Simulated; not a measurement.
Species: C3H7S, net charge -1, singlet state. It need not be the lowest isomer of its formula. Whether it binds its extra electron was not tested at this geometry. 
Coordinates optimised at B3LYP-D3(BJ)/def2-TZVP:
```
C
H 1 1.0944
H 1 1.0944 2 105.94
C 1 1.5305 2 108.21 3 115.85
H 4 1.1005 1 107.77 2 65.93
H 4 1.1005 5 105.81 1 -115.07
C 1 1.5326 2 110.18 3 -119.15
H 7 1.0949 1 111.00 2 178.73
H 7 1.0949 8 107.16 1 -121.35
H 7 1.0958 8 107.62 9 -115.49
S 4 1.8267 5 110.54 6 -119.69
```
Charge -1, spin multiplicity 1.

Basis-set convergence of Hartree-Fock and CCSD correlation energies (hartree) with the program. Cores are frozen in the correlated levels unless marked. Spin-orbit coupling is left out. Non-relativistic.

```json
[
 {"basis": "aug-cc-pV(D+d)Z", "functions": "164", "E(HF)": "-515.23572", "E(corr, CCSD)": "-0.66578"},
 {"basis": "aug-cc-pV(T+d)Z", "functions": "354", "E(HF)": "…", "E(corr, CCSD)": "…"}
]
```

Q: What belongs in the gaps?

A: 
- aug-cc-pV(T+d)Z, E(HF): -515.27569
- aug-cc-pV(T+d)Z, E(corr, CCSD): -0.78129
